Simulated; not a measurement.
Relaxation of tert-butanol (intended: SMILES CC(C)(C)O; torsions set: C1-C2-C3-H9 = 180 deg, C1-C2-C4-H12 = 180 deg). Method: PBE-D3(BJ)/def2-TZVP, restricted.

Input:
```yaml
crystal:
  periodic: [false, false, false]
  atoms:
    - { symbol: C, position_ang: [-0.1638, -1.3688, -0.4282] }
    - { symbol: C, position_ang: [-0.1051, 0.0125, 0.2366] }
    - { symbol: C, position_ang: [-0.6161, 1.0816, -0.7371] }
    - { symbol: C, position_ang: [1.3241, 0.33, 0.6759] }
    - { symbol: O, position_ang: [-0.888, 0.0167, 1.4208] }
    - { symbol: H, position_ang: [0.4753, -1.3945, -1.3065] }
    - { symbol: H, position_ang: [0.1698, -2.1308, 0.2721] }
    - { symbol: H, position_ang: [-1.1825, -1.6026, -0.7342] }
    - { symbol: H, position_ang: [-0.575, 2.0617, -0.2669] }
    - { symbol: H, position_ang: [-0.0082, 1.0971, -1.6372] }
    - { symbol: H, position_ang: [-1.6487, 0.8779, -1.0206] }
    - { symbol: H, position_ang: [1.3699, 1.3071, 1.1471] }
    - { symbol: H, position_ang: [1.983, 0.3149, -0.188] }
    - { symbol: H, position_ang: [1.6671, -0.4242, 1.3792] }
    - { symbol: H, position_ang: [-1.802, -0.1781, 1.1865] }
basis:
  gaussian: { orbitals: def2-TZVP }
hamiltonian:
  xc: pbe
  dispersion: d3bj
magnetization:
  spin_polarized: false
relax:
  f_tol: 0.004
  max_steps: 150
  escape_saddle: false
```

Output:

```
[...]
integrals: 0.13 GiB planned
1311 factors; their error is unknown
mean field: 1.04 GiB planned
mean field evaluation 1: about -6333.1310 eV, gradient 9.4e1 eV
mean field evaluation 2: about -6295.6755 eV, gradient 1.5e2 eV
mean field evaluation 4: about -6352.2939 eV, gradient 1.3e1 eV
mean field evaluation 8: about -6352.6362 eV, gradient 2.4e-1 eV
mean field evaluation 16: about -6352.5852 eV, gradient 4.3e-4 eV
mean field -6352.58521147 eV, -233.4532005848 hartree, gradient 2.5e-5 eV, S^2 0.000000; 0 other end points of the search recorded, 0 dependent functions left out
the calculation of the forces begins
reference -6352.58525574 eV, -233.4532022115 hartree; 21, 21 occupied and 194, 194 virtual orbitals, 1311 factors
relax step   1: F+E_penalty+E_count = -6352.88683433 eV  Δ(F+E_penalty+E_count) = +0.000e0 eV  max|allowed force component| = 7.718e-1 eV/Å  Δτ_max = 0.0000 Å  (31 SCF iters, accepted)
these checks for a lower state are left out or cut short: starts, cluster_reference, orbital_swaps, neighbouring_geometries, increment
integrals: 0.13 GiB planned
1311 factors; their error is unknown
mean field: 1.04 GiB planned
mean field -6352.61866301 eV, -233.4544299059 hartree, gradient 2.3e-5 eV, S^2 0.000000; 0 other end points of the search recorded, 0 dependent functions left out
the calculation of the forces begins
reference -6352.61870744 eV, -233.4544315388 hartree; 21, 21 occupied and 194, 194 virtual orbitals, 1311 factors
relax step   2: F+E_penalty+E_count = -6352.91885733 eV  Δ(F+E_penalty+E_count) = -3.202e-2 eV  max|allowed force component| = 3.886e-1 eV/Å  Δτ_max = 0.0273 Å  (32 SCF iters, accepted)
these checks for a lower state are left out or cut short: starts, cluster_reference, orbital_swaps, neighbouring_geometries, increment
integrals: 0.13 GiB planned
1311 factors; their error is unknown
mean field: 1.04 GiB planned
mean field evaluation 32: about -6352.6256 eV, gradient 1.1e-2 eV
mean field -6352.62555593 eV, -233.4546832161 hartree, gradient 2.4e-5 eV, S^2 0.000000; 0 other end points of the search recorded, 0 dependent functions left out
the calculation of the forces begins
reference -6352.62560042 eV, -233.4546848510 hartree; 21, 21 occupied and 194, 194 virtual orbitals, 1311 factors
relax step   3: F+E_penalty+E_count = -6352.92499365 eV  Δ(F+E_penalty+E_count) = -6.136e-3 eV  max|allowed force component| = 1.363e-1 eV/Å  Δτ_max = 0.0216 Å  (32 SCF iters, accepted)
these checks for a lower state are left out or cut short: starts, cluster_reference, orbital_swaps, neighbouring_geometries, increment
integrals: 0.13 GiB planned
1311 factors; their error is unknown
mean field: 1.04 GiB planned
mean field -6352.62524116 eV, -233.4546716487 hartree, gradient 2.4e-5 eV, S^2 0.000000; 0 other end points of the search recorded, 0 dependent functions left out
the calculation of the forces begins
reference -6352.62528558 eV, -233.4546732809 hartree; 21, 21 occupied and 194, 194 virtual orbitals, 1311 factors
relax step   4: F+E_penalty+E_count = -6352.92494758 eV  Δ(F+E_penalty+E_count) = +4.607e-5 eV  max|allowed force component| = 1.030e-1 eV/Å  Δτ_max = 0.0181 Å  (33 SCF iters, rejected (line search))
these checks for a lower state are left out or cut short: starts, cluster_reference, orbital_swaps, neighbouring_geometries, increment
integrals: 0.13 GiB planned
1311 factors; their error is unknown
mean field: 1.04 GiB planned
mean field -6352.62590246 eV, -233.4546959508 hartree, gradient 2.4e-5 eV, S^2 0.000000; 0 other end points of the search recorded, 0 dependent functions left out
the calculation of the forces begins
reference -6352.62594690 eV, -233.4546975841 hartree; 21, 21 occupied and 194, 194 virtual orbitals, 1311 factors
relax step   5: F+E_penalty+E_count = -6352.92551128 eV  Δ(F+E_penalty+E_count) = -5.176e-4 eV  max|allowed force component| = 1.651e-2 eV/Å  Δτ_max = 0.0059 Å  (33 SCF iters, accepted)
these checks for a lower state are left out or cut short: starts, cluster_reference, orbital_swaps, neighbouring_geometries, increment
integrals: 0.13 GiB planned
1311 factors; their error is unknown
mean field: 1.04 GiB planned
mean field -6352.62588466 eV, -233.4546952968 hartree, gradient 2.4e-5 eV, S^2 0.000000; 0 other end points of the search recorded, 0 dependent functions left out
the calculation of the forces begins
reference -6352.62592910 eV, -233.4546969298 hartree; 21, 21 occupied and 194, 194 virtual orbitals, 1311 factors
relax step   6: F+E_penalty+E_count = -6352.92554366 eV  Δ(F+E_penalty+E_count) = -3.237e-5 eV  max|allowed force component| = 2.164e-3 eV/Å  Δτ_max = 0.0029 Å  (33 SCF iters, accepted)
integrals: 0.13 GiB planned
1311 factors; their error is unknown
mean field: 1.04 GiB planned
mean field evaluation 64: about -6295.2268 eV, gradient 1.5e2 eV
mean field -6352.62588466 eV, -233.4546952968 hartree, gradient 2.4e-5 eV, S^2 0.000000; 1 other end points of the search recorded, 0 dependent functions left out
the calculation of the forces begins
reference -6352.62592910 eV, -233.4546969298 hartree; 21, 21 occupied and 194, 194 virtual orbitals, 1311 factors
Total energy: -6352.92558809 eV, -233.4657091948 hartree
Atom 0 at    -0.167838    -1.376406    -0.425724 Å, force     0.000395    -0.002099    -0.000408 eV/Å
Atom 1 at    -0.095037     0.010845     0.220379 Å, force     0.000078     0.000102     0.000850 eV/Å
Atom 2 at    -0.613865     1.086131    -0.739667 Å, force    -0.000403     0.002164    -0.001288 eV/Å
Atom 3 at     1.327979     0.326389     0.673186 Å, force     0.001772     0.000076    -0.000754 eV/Å
Atom 4 at    -0.881852     0.023062     1.434108 Å, force    -0.000229     0.000136     0.000852 eV/Å
Atom 5 at     0.459831    -1.431238    -1.327615 Å, force    -0.000325     0.000165     0.000204 eV/Å
Atom 6 at     0.171437    -2.143541     0.284040 Å, force    -0.000397     0.000544    -0.000083 eV/Å
Atom 7 at    -1.201757    -1.612964    -0.723641 Å, force     0.000288     0.000658     0.000367 eV/Å
Atom 8 at    -0.591552     2.071304    -0.253528 Å, force    -0.000304    -0.000986     0.000056 eV/Å
Atom 9 at    -0.004934     1.133024    -1.654756 Å, force    -0.000270    -0.000195     0.000304 eV/Å
Atom 10 at    -1.651838     0.871358    -1.040007 Å, force     0.000479    -0.000105     0.000139 eV/Å
Atom 11 at     1.360641     1.307835     1.166130 Å, force    -0.000299    -0.000698     0.000113 eV/Å
Atom 12 at     2.014310     0.340736    -0.184785 Å, force     0.000158     0.000052     0.000266 eV/Å
Atom 13 at     1.675461    -0.431485     1.388858 Å, force    -0.000348     0.000545    -0.000178 eV/Å
Atom 14 at    -1.801185    -0.174549     1.182522 Å, force    -0.000595    -0.000358    -0.000439 eV/Å
Dipole moment:    -0.088246    -0.053312    -0.295217 e Å
```

Vibrations at the relaxed geometry, end of the output:

```
Atom 8 at    -0.591552     2.071304    -0.253528 Å, force    -0.000250    -0.000965     0.000212 eV/Å
Atom 9 at    -0.004934     1.133024    -1.654756 Å, force    -0.000402    -0.000447     0.000257 eV/Å
Atom 10 at    -1.651838     0.871358    -1.040007 Å, force     0.000701     0.000102     0.000178 eV/Å
Atom 11 at     1.360641     1.307835     1.166130 Å, force    -0.000093    -0.000544     0.000027 eV/Å
Atom 12 at     2.014310     0.340736    -0.184785 Å, force     0.000539     0.000266     0.000546 eV/Å
Atom 13 at     1.675461    -0.431485     1.388858 Å, force    -0.000332     0.000307    -0.000308 eV/Å
Atom 14 at    -1.801185    -0.174549     1.182522 Å, force    -0.000674    -0.000403    -0.000477 eV/Å
Dipole moment:    -0.088239    -0.053315    -0.295216 e Å
Vibrations: 198.61 246.26 263.18 281.03 328.80 330.33 401.39 445.12 450.87 738.17 882.55 890.64 901.69 923.59 994.24 1008.93 1123.53 1185.65 1218.69 1320.31 1339.24 1349.09 1368.97 1417.79 1425.57 1430.61 1444.03 1453.44 1461.54 2958.86 2963.54 2979.70 3025.95 3032.63 3048.93 3050.70 3056.27 3059.12 3677.91 cm⁻¹, zero-point energy 3.575547 eV
```

Outcome: the intended bonds are there; minimum. Bonds are judged by distance (1.2 times the sum of covalent radii, 1.32 for bridging hydrogen, 1.5 where pieces are held stiffly; atoms across a flat four-ring of two O, N, S or halogen bridges, and doubly bridged s-block atoms, are not joined).
